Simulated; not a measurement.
Final energies of PtC in kcal/mol relative to the state "singlet", each level at its own relaxed geometry (unnamed code in def2-TZVP with def2 ECPs; open shells unrestricted; singlets restricted at PBE, restricted at r2SCAN, restricted at B3LYP (VWN5), restricted at PBE0). These are local relaxations, not a global search.

The multiplicity alone is fixed; the levels may sit in different spatial states of the open shells. CCSD(T) was run as well and is left out as doubtful (T1 = 0.049).

The structure taken as zero, at PBE0/def2-TZVP with def2 ECPs:

```xyz
2

Pt     0.0015    -0.0044    -0.8327
C     -0.0015     0.0044     0.8327
```
Charge 0, spin multiplicity 1.

```csv
state,ends at PBE0 as,PBE,r2SCAN,B3LYP (VWN5),PBE0
singlet,bonds of the start (C∞v),0.0,0.0,0.0,0.0
quintet,bonds of the start (C∞v),94.8,83.2,84.8,[?]
triplet,bonds of the start (C∞v),35.9,32.3,32.4,[?]
```

Estimate the withheld PBE0 energies.


- quintet, PBE0: 80.2
- triplet, PBE0: 30.3

Spin–orbit coupling is left out, which matters for heavy atoms.
